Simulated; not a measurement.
The numbers below are computed, except where a source is named.
Problem. These are the eigenvalues of the occupied orbitals of an atom or ion with whole-number occupations (eV). Code: a radial shooting solver on a logarithmic mesh with Libxc functionals. Model: Dirac Kohn-Sham, PBE, spin-unpolarised, spherical densities, finite nucleus; Fermi nuclear charge, rms radius of each element as measured or else 0.836 A^(1/3) + 0.57 fm.

1s1/2: -98361.58
2s1/2: -17900.42
2p1/2: -17232.40
2p3/2: -14481.97
3s1/2: -4394.098
3p1/2: -4088.796
3p3/2: -3466.736
3d3/2: -2967.571
3d5/2: -2837.320
4s1/2: -1052.062
4p1/2: -917.0639
4p3/2: -760.7087
4d3/2: -541.3772
4d5/2: -512.2424
4f5/2: -225.9759
4f7/2: -218.9345
5s1/2: -206.8270
5p1/2: -157.8546
5p3/2: -125.1577
5d3/2: -54.7344
5d5/2: -50.2853
6s1/2: -26.7297
6p1/2: -14.8726
6p3/2: -10.8465
6d3/2: -0.6038

Which element is it, and in what charge state? The configuration may be excited. Open shells, if any, fill j = l - 1/2 first.

Solution. Z = 86, radon, charge 0: Rn in [Xe] 4f14 5d10 6s1 6p6 6d1. The list shows which subshells hold electrons but not how many an open one holds; the 1s level, -3614.7 hartree, gives Z - s = 85.0 by -(Z - s)^2/2, which with screening and relativity narrows Z to a few neighbours, and the depths of the outer levels then fix element, charge and occupations together.

The run behind this took 0.27 s of wall time on one thread (processor not recorded).
